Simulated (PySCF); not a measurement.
B3LYP has the VWN-RPA correlation part, as in Gaussian. Delta-SCF ions had no search for a lower state. Excitations are Tamm–Dancoff values on a coarser integration grid. The basis has no diffuse functions, so Rydberg states are missing or too high.

# C₄H₁₅InN₂Si, SMILES `C[N](C)[In]([SiH3])[N](C)C` (C–N–In–Si torsion 13°, Si–In–N–C torsion -166°) (charge 0, multiplicity 1)

The numbers are results of B3LYP-D3(BJ)/def2-TZVP // B3LYP-D3(BJ)/def2-SVP run with PySCF 2.14.0, not measurements.

The HOMO comes out as -5.36 eV. The dipole moment is 0.07 D, the HOMO–LUMO gap is 4.09 eV and the LUMO is -1.27 eV. The S1 excitation (TDA) comes out as 3.61 eV. The S1 oscillator strength comes out as 0.020. The brightest of the four lowest singlets (TDA) is 3.65 eV and the T1 excitation (TDA) is 2.88 eV. The S1–T1 gap (TDA) is 0.74 eV. The vertical ionisation energy (Delta-SCF) comes out as 6.96 eV and the total energy is -20430.49 eV. The cost comes out as about 18 core-minutes (a rough figure).

```xyz
23

C     -2.7768     0.6324    -1.0174
N     -1.7172    -0.1827    -0.4736
C     -2.0778    -1.5739    -0.3524
In     0.0876     0.6479     0.0530
Si     0.3636     3.2007     0.2172
N      1.6320    -0.6559     0.4212
C      1.6449    -2.0586     0.0854
C      2.8453    -0.2168     1.0683
H     -2.4853     1.6952    -1.0567
H     -3.0558     0.3331    -2.0514
H     -3.7061     0.5693    -0.4107
H     -1.2835    -2.1543     0.1390
H     -2.9993    -1.7063     0.2545
H     -2.2798    -2.0513    -1.3364
H     -0.7442     3.8043     1.0159
H      0.3429     3.8193    -1.1422
H      1.6591     3.5551     0.8689
H      0.7448    -2.3466    -0.4769
H      2.5204    -2.3194    -0.5477
H      1.7017    -2.7130     0.9828
H      3.7445    -0.4099     0.4441
H      2.8195     0.8649     1.2779
H      3.0196    -0.7336     2.0373
```
